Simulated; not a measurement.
`BB[SiH2]C` + NH₃ → `BBN` + `C[SiH3]` at 700 K and 1 bar (cleavage of the B–Si bond).

Gas-phase electronic energies from the program, PBE0-D4/def2-TZVP geometries. CCSD(T)/CBS is the MP2 limit (def2-TZVPP, def2-QZVPP) plus CCSD(T) − MP2 in def2-TZVPP, frozen cores. This one scheme is used for every species. One conformer a species, not always the lowest.

```csv
species,CCSD(T)/CBS energy (Eh),H − E (kJ/mol),S (J/(mol·K))
`BB[SiH2]C`,-381.47767,309.5,484.2
NH₃,-56.50880,116.9,226.5
`BBN`,-107.29684,211.1,354.6
`C[SiH3]`,-330.73916,210.8,332.0
```

H − E and S are ideal-gas, rigid-rotor, harmonic terms from PBE0-D4/def2-TZVP, for one conformer and one mirror image of each species. 1 Eh = 2625.50 kJ/mol, R = 8.31446 J/(mol·K).

**Question.** By hand: ΔE, ΔH, ΔS and ΔG.

**Answer.** ΔE = (-107.29684) + (-330.73916) − (-381.47767) − (-56.50880) = -0.04953 Eh = -130.0 kJ/mol. Δ(H − E) = 211.1 + 210.8 − 309.5 − 116.9 = -4.5, so ΔH = -134.5 kJ/mol. ΔS = 354.6 + 332.0 − 484.2 − 226.5 = -24.1 J/(mol·K). ΔG = -134.5 − 700 × (-24.1)/1000 = -117.6 kJ/mol.

**Question.** By hand: the equilibrium constant, and the temperature at which ΔG would vanish if ΔH and ΔS stayed fixed.

**Answer.** log₁₀ K = −ΔG/(RT ln 10) = 8.8. ΔG = 0 at ΔH/ΔS = 5581 K, far beyond where these terms or the molecules hold.

ΔH outweighs TΔS. A doubt of 5 kJ/mol in ΔE shifts log₁₀ K by 0.4 here. Other conformers and mirror images would add mixing entropy, several J/(mol·K) or more a flexible species. Modes under 60 cm⁻¹, often nearly free rotors, make the harmonic entropy too high. These are equilibria of isolated gas molecules and say nothing of rates. Largest T1 diagnostic: 0.013 (customary marks: 0.02 for closed shells, 0.045 for open ones).

Wall-clock times of runs on species here (4 to 12 atoms): PBE0-D4/def2-TZVPP single point (4 runs), 0.46 to 4.3 s each on 2 to 4 threads; CCSD(T)/def2-QZVPP single point, 10 s on 2 threads; CCSD(T)/def2-TZVPP single point (4 runs), 1.6 s to 10 min each on 2 to 4 threads; PBE0-D4/def2-TZVP vibrational analysis (4 runs), 7.5 s to 3.5 min each on 2 to 4 threads. They ran on various AMD EPYC and Arm Neoverse processors. The hosts were shared with other jobs. The program was a development build.
